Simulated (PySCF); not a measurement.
## A single-point calculation

[Ra(H2O)4]2+ (singlet). PySCF 2.14.0, RKS PBE0, Ra CRENBL with ECP78, O def2-SVP, H def2-SVP; non-relativistic Hamiltonian with scalar-relativistic core potentials where named; density fitting; no spin-orbit coupling. Purpose: singlet excitations, Tamm-Dancoff PBE0.

```python
mol = gto.M(atom='''
Ra    -0.00002    -0.00000    -0.00000
O      1.67549     1.57278     1.51650
H      2.46740     1.30669     2.00876
H      1.62303     2.52758     1.67757
O     -1.67568    -1.51640     1.57272
H     -1.62180    -1.67854     2.52792
H     -2.46843    -2.00803     1.30642
O      1.67549    -1.57278    -1.51650
H      1.62303    -2.52758    -1.67757
H      2.46740    -1.30669    -2.00876
O     -1.67568     1.51640    -1.57272
H     -2.46843     2.00803    -1.30642
H     -1.62180     1.67854    -2.52792''',
    basis={'Ra': 'CRENBL', 'O': 'def2-SVP', 'H': 'def2-SVP'},
    ecp={'Ra': 'CRENBL'},
    charge=2, spin=0)
mf = dft.RKS(mol, xc='PBE0')
mf.grids.atom_grid = (50, 194)
mf = mf.density_fit()  # fitting sets: Ra AutoAux, O def2-universal-JKFIT, H def2-universal-JKFIT
mf.conv_tol = 1e-08; mf.max_cycle = 55
mf.kernel(dm0)  # dm0: converged density of the relaxed state
td = mf.TDA(); td.nstates = 8; td.kernel()
```

Run from Python with OMP_NUM_THREADS=4; the lines above give its settings. Where DIIS fails, smearing, a level shift and second-order steps follow.
It took 41 s on 4 threads of Arm Neoverse V1, on a shared host, from an already converged density.

Q: Where do the frontier levels lie, over both spins?

A: HOMO -17.49 eV, LUMO -8.17 eV. 

Q: What are the Mulliken charges and spins?

A: 
```
atom  charge (e)  spin (e)
 Ra1       1.453     0.000
  O2      -0.352     0.000
  H3       0.244     0.000
  H4       0.245     0.000
  O5      -0.353     0.000
  H6       0.245     0.000
  H7       0.245     0.000
  O8      -0.352     0.000
  H9       0.245     0.000
 H10       0.244     0.000
 O11      -0.353     0.000
 H12       0.245     0.000
 H13       0.245     0.000
```

Q: Which singlet excitations follow (Tamm-Dancoff, 8 states)?

A: 
```tsv
state	eV	oscillator strength
1	8.16	0.0284
2	8.16	0.0283
3	8.21	0.0001
4	8.23	0.0300
5	9.31	0.0009
6	9.32	0.0008
7	9.36	0.0019
8	9.37	0.0001
```
Functionals without range separation put charge-transfer states too low; the basis has no diffuse functions.

The geometry was relaxed with PBE0 (Ra CRENBL with ECP78, O def2-SVP, H def2-SVP).
